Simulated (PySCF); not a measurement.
## Orbital picture of ThO

PBE0 at R = 1.873 Å; PySCF, spin-free X2C with a Gaussian nucleus, basis sets Th ANO-RCC-VDZP, O ANO-RCC-VDZP. State: triplet, about 0.4 electrons in the 5f shell (Mulliken), a second solution, started from another occupation. Only the outer orbitals are listed, counted within each symmetry.

| spin | orbital | occ. | ε (eV) | on Th (%) | main shells (%) |
| --- | --- | --- | --- | --- | --- |
| α | 9π | 1 | -24.42 | 99 | 99 Th p |
| α | 9π | 1 | -24.42 | 99 | 99 Th p |
| α | 17σ | 1 | -20.12 | 50 | 48 O s, 41 Th p |
| α | 10π | 1 | -8.57 | 27 | 73 O p, 19 Th d |
| α | 10π | 1 | -8.57 | 27 | 73 O p, 19 Th d |
| α | 18σ | 1 | -8.02 | 29 | 68 O p, 18 Th d |
| α | 19σ | 1 | -4.76 | 99 | 86 Th s, 8 Th d |
| α | 5δ | 1 | -4.00 | 100 | 98 Th d |
| α | 5δ | 0 | -1.59 | 100 | 99 Th d |
| α | 11π | 0 | -1.19 | 97 | 53 Th p, 37 Th d |
| α | 11π | 0 | -1.19 | 97 | 53 Th p, 37 Th d |
| β | 9π | 1 | -23.68 | 99 | 99 Th p |
| β | 9π | 1 | -23.68 | 99 | 99 Th p |
| β | 17σ | 1 | -20.10 | 52 | 46 O s, 43 Th p |
| β | 10π | 1 | -8.60 | 23 | 76 O p, 16 Th d |
| β | 10π | 1 | -8.60 | 23 | 76 O p, 16 Th d |
| β | 18σ | 1 | -8.02 | 27 | 70 O p, 16 Th d |
| β | 19σ | 0 | -2.20 | 100 | 89 Th s |
| β | 5δ | 0 | -0.81 | 100 | 99 Th d |
| β | 5δ | 0 | -0.43 | 100 | 99 Th d |

Question: Which are the highest filled and the lowest empty level, where do they sit, and how wide is the gap?

Answer: Highest filled α 5δ at -4.00 eV (in %: 98 Th d); lowest empty β 19σ at -2.20 eV (in %: 89 Th s); the gap at PBE0 is 1.80 eV.

```
bond order (Mayer)                              : 2.37
⟨S²⟩                                            : 2.007
charge on Th (Mulliken, basis-dependent)        : 0.42
charge on Th (Löwdin, basis-dependent)          : 0.09
dipole moment (positive dipole means Th(−)O(+)) : -4.57 D
```

Spin–orbit coupling is left out, which matters for elements this heavy, above all for dissociation energies.
